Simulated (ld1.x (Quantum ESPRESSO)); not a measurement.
**Building the PAW potential for Zr (PBE, fully relativistic).**

| Property | Result |
| --- | --- |
| Element | Zr (Z = 40) |
| Generator | ld1.x (Quantum ESPRESSO) 7.5 |
| Type | PAW |
| Functional | PBE |
| Relativity | fully relativistic |
| Frozen core | [Kr] |
| Valence charge | 4 |
| Reference configuration | 4d2 5s1 5p1 |
| Partial waves | 5s (bound): rcut 1.90, rcutus 2.60 bohr; 5s channel at 1.15 Ry: rcut 1.90, rcutus 2.60 bohr; 5p (bound): rcut 3.65, rcutus 4.80 bohr; 5p channel at 4.55 Ry: rcut 3.65, rcutus 4.80 bohr; 4d (bound): rcut 2.55, rcutus 3.00 bohr; 4d channel at 1.85 Ry: rcut 2.55, rcutus 3.00 bohr |
| Local potential | all-electron potential smoothed inside 2.30 bohr (lloc = -1) |
| Core correction | a·sin(br)/r model core, default radius (ld1.x builds one for every PAW set, though the input has nlcc=.false.) |
| Augmentation charge | BG, radius 2.15 bohr |

Open shells are filled in proportion to 2j + 1 (rel_dist='average').

All-electron outer shells of the reference configuration (PBE, scalar-relativistic, ld1.x):

| shell | level (eV) | outermost node (bohr) | outermost maximum (bohr) |
| --- | --- | --- | --- |
| 4s | -55.74 | 0.55 | 1.08 |
| 4p | -33.70 | 0.56 | 1.17 |
| 5s | -5.16 | 1.46 | 3.11 |
| 4d | -4.65 | 0.58 | 1.59 |
| 5p | -2.04 | 1.69 | 4.05 |

**Question.** Does this generation succeed?

**Answer.** No. ld1.x (Quantum ESPRESSO) 7.5 stopped with "new_paw_hamiltonian: negative rho": the spherical valence density built from the smooth waves and the augmentation charge turned negative at some radius.

Cost: the calculation behind this lasted 0.26 s of wall time on one thread (processor not recorded).
